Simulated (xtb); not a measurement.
xtb input (GFN1-xTB):

```bash
xtb mol.xyz --gfn 1 --sp --chrg -1 --uhf 0
```
mol.xyz:
```
14

C     -0.75160984     1.77113078    -1.08274745
Si    -0.38886158     0.26377863    -0.26371099
C     -1.91463264    -0.84224840    -0.00461887
P      1.16096038    -1.42223640    -0.94005558
P      0.43001961     0.75639047     1.83415636
H     -1.46878011     1.76354922    -1.90276472
H      0.00940147     2.54194094    -1.17690879
H     -2.32999372    -1.13166215    -0.97478580
H     -2.68356794    -0.29510659     0.54460993
H     -1.66974215    -1.75605929     0.54172156
H      0.73039329    -1.47127356    -2.29740872
H      2.21105700    -0.50941951    -1.22749305
H      1.48329132    -0.20080835     1.93097331
H      1.29475791     1.78033308     1.36669653
```

Output:

```
           -------------------------------------------------
          |                Calculation Setup                |
           -------------------------------------------------

           -------------------------------------------------
          |                 G F N 1 - x T B                 |
           -------------------------------------------------

        Reference                      10.1021/acs.jctc.7b00118
      * Hamiltonian:
        H0-scaling (s, p, d)           1.850000    2.250000    2.000000
        zeta-weighting                 0.000000
      * Dispersion:
        s8                             2.400000
        a1                             0.630000
        a2                             5.000000
        s9                             0.000000
      * Repulsion:
        kExp                           1.500000
        rExp                           1.000000
      * Coulomb:
        alpha                          2.000000
        third order                    atomic
        anisotropic                    false
      * Halogen bond correction:
        rad-scale                      1.300000
        damping                        0.440000

          ...................................................
          :                      SETUP                      :
          :.................................................:
          :  # basis functions                  56          :
          :  # atomic orbitals                  53          :
          :  # shells                           31          :
          :  # electrons                        32          :
          :  # halogen bonds                     0          :
          :  max. iterations                   250          :
          :  Hamiltonian                  GFN1-xTB          :
          :  restarted?                      false          :
          :  GBSA solvation                  false          :
          :  PC potential                    false          :
          :  electronic temp.          300.0000000     K    :
          :  accuracy                    1.0000000          :
          :  -> integral cutoff          0.2500000E+02      :
          :  -> integral neglect         0.1000000E-07      :
          :  -> SCF convergence          0.1000000E-05 Eh   :
          :  -> wf. convergence          0.2000000E-04 e    :
          :  Broyden damping             0.4000000          :
          :  net charge                         -1          :
          :  unpaired electrons                  0          :
          ...................................................

 iter      E             dE          RMSdq      gap      omega  full diag
   1    -16.3901375 -0.163901E+02  0.724E+00    4.34       0.0  T
   2    -16.4980327 -0.107895E+00  0.437E+00    3.08       1.0  T
   3    -16.4968599  0.117276E-02  0.247E+00    4.27       1.0  T
   4    -16.5388403 -0.419804E-01  0.223E-01    3.97       1.0  T
   5    -16.5390343 -0.194018E-03  0.124E-01    3.91       1.0  T
   6    -16.5393354 -0.301069E-03  0.266E-02    3.96       1.0  T
   7    -16.5393363 -0.902256E-06  0.638E-03    3.96       4.2  T
   8    -16.5393366 -0.355609E-06  0.324E-03    3.96       8.2  T
   9    -16.5393367 -0.686686E-07  0.936E-04    3.96      28.6  T
  10    -16.5393367 -0.504372E-08  0.137E-04    3.96     195.3  T
  11    -16.5393367 -0.745857E-10  0.432E-05    3.96     618.5  T

   *** convergence criteria satisfied after 11 iterations ***

         #    Occupation            Energy/Eh            Energy/eV
      -------------------------------------------------------------
         1        2.0000           -0.5393818             -14.6773
       ...           ...                  ...                  ...
        10        2.0000           -0.2900321              -7.8922
        11        2.0000           -0.2768601              -7.5337
        12        2.0000           -0.2653392              -7.2202
        13        2.0000           -0.2421103              -6.5882
        14        2.0000           -0.2163258              -5.8865
        15        2.0000           -0.1963829              -5.3439
        16        2.0000           -0.1476267              -4.0171 (HOMO)
        17                         -0.0021780              -0.0593 (LUMO)
        18                          0.0009854               0.0268
        19                          0.0109787               0.2987
        20                          0.0260787               0.7096
        21                          0.0456784               1.2430
       ...                                ...                  ...
        53                          1.5246722              41.4884
      -------------------------------------------------------------
                  HL-Gap            0.1454487 Eh            3.9579 eV
             Fermi-level           -0.0749023 Eh           -2.0382 eV

 SCC (total)                   0 d,  0 h,  0 min,  0.022 sec
 SCC setup                      ...        0 min,  0.000 sec (  0.398%)
 Dispersion                     ...        0 min,  0.000 sec (  0.198%)
 classical contributions        ...        0 min,  0.000 sec (  0.078%)
 integral evaluation            ...        0 min,  0.008 sec ( 36.137%)
 iterations                     ...        0 min,  0.005 sec ( 21.460%)
 molecular gradient             ...        0 min,  0.009 sec ( 40.673%)
 printout                       ...        0 min,  0.000 sec (  0.992%)

         :::::::::::::::::::::::::::::::::::::::::::::::::::::
         ::                     SUMMARY                     ::
         :::::::::::::::::::::::::::::::::::::::::::::::::::::
         :: total energy             -16.384370364362 Eh    ::
         :: gradient norm              0.043118310156 Eh/a0 ::
         :: HOMO-LUMO gap              3.957861146588 eV    ::
         ::.................................................::
         :: SCC energy               -16.539336712534 Eh    ::
         :: -> electrostatic           0.103189109822 Eh    ::
         :: repulsion energy           0.161839636016 Eh    ::
         :: dispersion energy         -0.006873287845 Eh    ::
         :: halogen bond corr.         0.000000000000 Eh    ::
         :: add. restraining           0.000000000000 Eh    ::
         :: total charge              -1.000000000000 e     ::
         :::::::::::::::::::::::::::::::::::::::::::::::::::::

           -------------------------------------------------
          |                Property Printout                |
           -------------------------------------------------

    * Orbital Energies and Occupations

         #    Occupation            Energy/Eh            Energy/eV
      -------------------------------------------------------------
         1        2.0000           -0.5393818             -14.6773
       ...           ...                  ...                  ...
         4        2.0000           -0.3875953             -10.5470
         5        2.0000           -0.3412077              -9.2847
         6        2.0000           -0.3380412              -9.1986
         7        2.0000           -0.3358722              -9.1395
         8        2.0000           -0.3189820              -8.6799
         9        2.0000           -0.3110677              -8.4646
        10        2.0000           -0.2900321              -7.8922
        11        2.0000           -0.2768601              -7.5337
        12        2.0000           -0.2653392              -7.2202
        13        2.0000           -0.2421103              -6.5882
        14        2.0000           -0.2163258              -5.8865
        15        2.0000           -0.1963829              -5.3439
        16        2.0000           -0.1476267              -4.0171 (HOMO)
Note: The following floating-point exceptions are signalling: IEEE_DENORMAL
normal termination of xtb
        17                         -0.0021780              -0.0593 (LUMO)
        18                          0.0009854               0.0268
        19                          0.0109787               0.2987
        20                          0.0260787               0.7096
        21                          0.0456784               1.2430
        22                          0.0603761               1.6429
        23                          0.0692447               1.8842
        24                          0.0825446               2.2462
        25                          0.0969466               2.6381
        26                          0.0989661               2.6930
        27                          0.1099762               2.9926
       ...                                ...                  ...
        53                          1.5246722              41.4884
      -------------------------------------------------------------
                  HL-Gap            0.1454487 Eh            3.9579 eV
             Fermi-level           -0.0749023 Eh           -2.0382 eV

  Mulliken/CM5 charges         n(s)   n(p)   n(d)
     1C    -0.42455 -0.47202   1.003  3.422  0.000
     2Si   -0.04017 -0.17003   1.220  2.042  0.778
     3C    -0.17620 -0.28396   0.998  3.178  0.000
     4P    -0.11643 -0.27559   1.764  3.297  0.056
     5P    -0.10264 -0.26028   1.755  3.296  0.051
     6H    -0.00228  0.05287   1.002  0.000  0.000
     7H    -0.00174  0.05360   1.002  0.000  0.000
     8H     0.00640  0.06093   0.994  0.000  0.000
     9H     0.00346  0.05824   0.997  0.000  0.000
    10H    -0.00267  0.05232   1.003  0.000  0.000
    11H    -0.04270  0.03818   1.043  0.000  0.000
    12H    -0.03889  0.04303   1.039  0.000  0.000
    13H    -0.03919  0.04222   1.039  0.000  0.000
    14H    -0.02240  0.06050   1.022  0.000  0.000

Wiberg/Mayer (AO) data.
largest (>0.10) Wiberg bond orders for each atom

 ---------------------------------------------------------------------------
     #   Z sym  total        # sym  WBO       # sym  WBO       # sym  WBO
 ---------------------------------------------------------------------------
     1   6 C    3.736 --     2 Si   1.678     7 H    0.941     6 H    0.939
     2  14 Si   4.939 --     1 C    1.678     5 P    1.025     3 C    0.970
                             4 P    0.937
     3   6 C    3.926 --     2 Si   0.970    10 H    0.964     9 H    0.962
                             8 H    0.961
     4  15 P    3.053 --    12 H    0.967    11 H    0.966     2 Si   0.937
     5  15 P    3.062 --     2 Si   1.025    13 H    0.961    14 H    0.959
     6   1 H    1.005 --     1 C    0.939
     7   1 H    1.005 --     1 C    0.941
     8   1 H    1.007 --     3 C    0.961
     9   1 H    1.009 --     3 C    0.962
    10   1 H    1.009 --     3 C    0.964
    11   1 H    1.012 --     4 P    0.966
    12   1 H    1.014 --     4 P    0.967
    13   1 H    1.012 --     5 P    0.961
    14   1 H    1.010 --     5 P    0.959
 ---------------------------------------------------------------------------

Topologies differ in total number of bonds
Writing topology from bond orders to xtbtopo.mol

 dipole moment from electron density (au)
     X       Y       Z
   0.5275  -1.1988   0.3228  total (Debye):    3.429

           -------------------------------------------------
          | TOTAL ENERGY              -16.384370364362 Eh   |
          | GRADIENT NORM               0.043118310156 Eh/α |
          | HOMO-LUMO GAP               3.957861146588 eV   |
           -------------------------------------------------

------------------------------------------------------------------------
------------------------------------------------------------------------
 total:
 SCF:
```
